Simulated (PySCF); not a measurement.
**A survey of $^{31}$P NMR shifts**

Computed data (PySCF): NMR shieldings at PBE0/pcSseg-1/GIAO, geometry from GFN2-xTB. In vacuum, no relativistic terms, fast rotation and ring inversion assumed for equivalent nuclei, one computed conformer.

Shieldings were converted by a linear fit to measured shifts: $^{31}$P (scatter 18.1 ppm rms vs H3PO4, solution or neat liquid). A few per cent of atoms miss by over 2 rms, more outside the fitted compound classes.

Question: Give the $^{31}$P shifts of `PP1CCPCC1`, `C=C[P@H](=O)CSC`, `CC(C)n1cpcc1Cl`, `S=[PH]1CCOCC1`.

Answer: 
```
                                        compound                                            environment  δ (ppm)
[PH2:1][P:2]1[CH2:3][CH2:4][PH:5][CH2:6][CH2:7]1  P5: phosphorus bonded to 2 C, H, in a 6-membered ring    -51.1
[PH2:1][P:2]1[CH2:3][CH2:4][PH:5][CH2:6][CH2:7]1  P2: phosphorus bonded to 2 C, P, in a 6-membered ring    -67.8
[PH2:1][P:2]1[CH2:3][CH2:4][PH:5][CH2:6][CH2:7]1                        P1: phosphorus bonded to P, 2 H   -164.0
                                 C=C[P@H](=O)CSC                         phosphorus bonded to 2 C, O, H      3.6
                                  CC(C)n1cpcc1Cl         phosphorus bonded to 2 C, in a 5-membered ring    104.4
                                   S=[PH]1CCOCC1   phosphorus bonded to 2 C, S, H, in a 6-membered ring     -4.1
```

Question: Order these by $^{31}$P shift, lowest first.
A. CC(C)n1ccpc1Cl
B. CP([SiH3])C(F)=C(F)F
C. CC(=O)C[P@H](C)=S

Answer: B (-117.2 ppm, phosphorus bonded to 2 C, Si), C (-2.1 ppm, phosphorus bonded to 2 C, S, H), A (97.6 ppm, phosphorus bonded to 2 C, in a 5-membered ring).

Cost: 7 timed runs behind this (PBE0/pcSseg-1 NMR shielding; inputs of 14 to 18 atoms) needed 67 s to 2.1 min of wall time each (median 73 s), on one thread of Intel Xeon Platinum 8488C (where recorded). Some hosts were shared with other jobs, which can slow a run.
